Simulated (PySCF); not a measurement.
# From a computed spectrum to the compound

A species of 7 atoms with charge 2 has these harmonic modes (PBE0, small Gaussian bases with core potentials, PySCF 2.14.0):

```csv
cm⁻¹,km/mol,symmetry
36,0.5,a1
123,9.8,b2
134,0.0,a2
159,34.7,b1
233,16.2,a1
383,5.8,a1
386,78.5,b2
515,16.6,b2
528,23.5,a1
529,0.0,a2
540,29.1,b1
1135,287.6,b2
1152,26.3,a1
1891,2595.4,b2
1947,614.7,a1
```

Question: Which species is it, and in which structure?

Answer: [Hf(NCS)2]2+ (singlet):
```xyz
7

Hf    0.0000    0.0000   -0.9313
N     1.5086    0.0000    0.2159
C     2.4082    0.0000    1.0827
S     3.5262    0.0000    2.1197
N    -1.5086    0.0000    0.2159
C    -2.4082    0.0000    1.0827
S    -3.5262    0.0000    2.1197
```
Ideal gas at 298.15 K and 1 bar: S = 392.3 J/(mol K), Cp = 107.7 J/(mol K), H − H(0 K) = 22.7 kJ/mol (rigid rotor, harmonic modes, spin degeneracy alone; the modes under 60 cm⁻¹ make these uncertain). 
 The answer isn't unique; the calculation gave this one.

Cost: the PySCF run behind this (7 atoms in its input) took 79 s on 2 threads of Intel Xeon 6975P-C (Granite Rapids). The host was shared with other jobs.
